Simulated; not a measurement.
A set of 12 reactions (substitution), with CCSD(T)/CBS values in kJ/mol:

```csv
reaction,ΔE
`CC(CF)CF` + `CBN` → `CBNCF` + `CCCF`,15.3
`C=NC(F)[SiH3]` + CH₃OH → `C=NC(F)OC` + SiH₄,14.8
`COC(O)Br` + NH₃ → `COC(N)O` + HBr,-11.3
`CC[Si](O)(F)F` + `CCSS` → `CCSSCC` + `O[SiH](F)F`,34.8
`CC(CF)CF` + H–F → `CC(F)CF` + `CF`,55.3
`CC(CF)CF` + `OC1(O)BC1` → `COC1(O)BC1` + `FCCCF`,48.6
`O=COC(F)Cl` + `OCF` → `FCOC(F)Cl` + `O=CO`,-15.9
`N=C([SiH3])I` + `[SiH3]S` → `N=C([SiH3])S[SiH3]` + HI,1.5
`CCC([SiH3])Cl` + HI → `[SiH3]C(Cl)I` + `CC`,14.8
`COC(O)Br` + `C[SiH](O)F` → `CO[SiH](C)F` + `OC(O)Br`,12.8
`C#CC(C)N` + CH₃OH → `C#CC(C)OC` + NH₃,-5.3
`COC(=O)C1CCC1` + NH₃ → `NC1CCC1` + `COC=O`,57.7
```

Isolated molecules relaxed with PBE0-D4/def2-TZVP; ΔE leaves out vibrations. CCSD(T)/CBS is the MP2 limit (def2-TZVPP, def2-QZVPP) plus CCSD(T) − MP2 in def2-TZVPP, frozen cores. This one scheme is used for every species. Functionals use def2-TZVPP. B3LYP here is the variant with VWN-RPA as its local correlation; programs differ in this. def2 core potentials past Kr. For Br, I outer-core shells are correlated without core-valence functions, which leaves a few kJ/mol of doubt a bond. Scalar relativity is left out up to krypton. Each species was taken in one conformer, which may not be the lowest.

Give the mean, mean absolute and largest difference (level minus CCSD(T)/CBS, kJ/mol) for: ωB97M-V, B2PLYP, PBE, r2SCAN, PBE0, B3LYP, MP2/def2-TZVPP, SCS-MP2/def2-TZVPP, CCSD/def2-TZVPP, CCSD(T)/def2-TZVPP, MP2/def2-QZVPP, HF/CBS(def2), MP2/CBS(def2), CCSD/CBS(def2). (Estimate.)

The program gave:
```csv
level,mean,mean absolute,largest
ωB97M-V,-1.3,3.8,-10.6
B2PLYP,-2.8,3.6,-15.3
PBE,-2.7,5.2,-18.6
r2SCAN,-2.0,3.8,-16.1
PBE0,-2.1,4.3,-14.0
B3LYP,-4.1,6.1,-26.6
MP2/def2-TZVPP,0.6,2.0,7.1
SCS-MP2/def2-TZVPP,-1.5,1.9,-6.5
CCSD/def2-TZVPP,-1.2,3.8,9.7
CCSD(T)/def2-TZVPP,-1.0,2.5,-7.9
MP2/def2-QZVPP,1.2,2.7,8.3
HF/CBS(def2),-6.5,10.9,-31.7
MP2/CBS(def2),1.6,3.7,9.5
CCSD/CBS(def2),-0.2,1.6,-3.6
```

The largest T1 diagnostic in the set is 0.016, for `O=CO` (customary mark 0.02).

CCSD(T)/CBS is a level of theory with its own doubt, and the functionals carry their triple-zeta basis error, so these figures describe this set and don't rank the functionals.

Wall-clock times of runs on species here (2 to 18 atoms): PBE0-D4/def2-TZVPP single point (41 runs), 0.15 to 4.8 s each on 2 to 4 threads, plus one NVIDIA H100 GPU for 3 of the runs; wB97M-V/def2-TZVPP single point (41 runs), 0.55 to 17 s each on 2 to 4 threads, plus one NVIDIA H100 GPU for 3 of the runs; PBE0-D4/def2-TZVP relaxation (41 runs), 0.76 to 73 s each on 2 to 4 threads, plus one NVIDIA H100 GPU for 3 of the runs; CCSD(T)/def2-TZVPP single point (41 runs), 0.25 s to 20 min each on 2 to 4 threads, plus one NVIDIA H100 GPU for 3 of the runs. They ran on various AMD EPYC, Arm Neoverse and Intel Xeon processors (where recorded). Some hosts and some GPUs were shared, so the times are rough. The program was a development build.
